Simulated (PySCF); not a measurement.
## Two-component Hartree-Fock for Bh⁶³⁺ (bohrium, charge +63)

Start: [Kr] 4d8; 4d3/2 filled at m_j = -3/2, -1/2, +1/2, +3/2; 4d5/2 filled at m_j = -1/2, +1/2, +3/2, +5/2. Calculated with PySCF 2.14 in an uncontracted even-tempered set (15 s from 12 bohr⁻², ratio 2.8; 14 p from 15 bohr⁻², ratio 2.8; 9 d from 15 bohr⁻², ratio 2.8; 3 f from 62 bohr⁻², ratio 3): generalised Hartree-Fock with the X2C-1e Hamiltonian and a Gaussian nucleus; one run each with spin-orbit coupling (SO) switched off, then screened by Boettger's factors.

```csv
spinor shell,electrons,"ε, spin-free (eV)","ε, screened SO (eV)",weight of nominal j (screened SO),"rms radius, screened SO (bohr)"
1s1/2,2,-173756.6,-173532.3,1.000,0.0118
2s1/2,2,-37699.3,-37625.5,1.000,0.0483
2p1/2,2,-30190.6,-36593.3,1.000,0.0398
2p3/2,4,-30190.6,-28223.6,1.000,0.0515
3s1/2,2,-12666.1,-12640.6,1.000,0.124
3p1/2,2,-10607.4,-12170.6,1.000,0.116
3p3/2,4,-10607.4,-10101.3,1.000,0.138
3d3/2,4,-9196.7,-9416.8,1.000,0.119
3d5/2,6,-9196.7,-9034.8,1.000,0.124
4s1/2,2,-5732.2,-5722.9,1.000,0.258
4p1/2,2,-4994.6,-5520.5,1.000,0.252
4p3/2,4,-4994.6,-4820.8,1.000,0.291
4d3/2,4,-4449.6,-4521.8,0.999,0.272
4d5/2,4,-4449.6,-4394.5,1.000,0.282
```

| quantity | spin-free | screened SO |
| --- | --- | --- |
| E (hartree) | -38260.74349 | -38521.40866 |
| M_J | 4 | 4 |
| ⟨J²⟩ | 20.000 | 20.000 |
| ⟨L²⟩ | 12.000 | 13.869 |
| ⟨S²⟩ | 2.000 | 2.150 |

Each row is a mean over spinors that exchange with the open shell spreads, by up to 31.596 eV (4p3/2).

Breit and QED terms are absent; they matter most for the inner s and p1/2 levels.

Densities and radii are taken from the X2C orbitals without a picture-change correction, which distorts them close to the nucleus.

Without spin-orbit coupling the j labels of p, d and f shells carry no meaning; the spin-free column gives the mean over the occupied spinors of each nl shell.

Run times: of two timed runs behind this, the shorter needed 8.9 s of wall time and the longer 18 s, on one thread of Arm Neoverse V1. The hosts were shared with other jobs, which can slow a run. Work shared with other runs, such as the integrals, isn't counted.
